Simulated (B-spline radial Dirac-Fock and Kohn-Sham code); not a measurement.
Form factor and incoherent scattering function of S²⁺

System: sulfur as S²⁺ in the configuration 1s2 2s2 2p6 3s1 3p3 (an excited configuration).

The computed values come from a radial finite-basis atomic code: relativistic Hartree-Fock (Dirac-Fock) wave functions, averaged over the configuration. f₀ is the Fourier transform of the spherical electron density, S the Waller-Hartree incoherent function, and s = sin θ/λ.

```
s (Å⁻¹)      f₀       S
      0  14.000   0.000
   0.05  13.716   0.427
    0.1  12.953   1.464
   0.15  11.923   2.631
    0.2  10.849   3.622
   0.25   9.883   4.390
    0.3   9.083   5.007
   0.35   8.439   5.544
    0.4   7.911   6.040
   0.45   7.456   6.514
    0.5   7.040   6.972
    0.6   6.254   7.843
    0.7   5.495   8.643
    0.8   4.776   9.353
    0.9   4.125   9.966
      1   3.560  10.482
    1.1   3.085  10.911
    1.2   2.695  11.263
    1.4   2.133  11.789
    1.6   1.780  12.153
    1.8   1.559  12.422
      2   1.412  12.636
    2.5   1.182  13.046
      3   1.008  13.347
    3.5   0.848  13.563
      4   0.703  13.712
      5   0.472  13.877
      6   0.315  13.947
```

f₀ starts at the number of electrons, 14, and has fallen to half at s ≈ 0.51 Å⁻¹. The sum of ⟨r²⟩ over the electrons is 15.83 bohr².
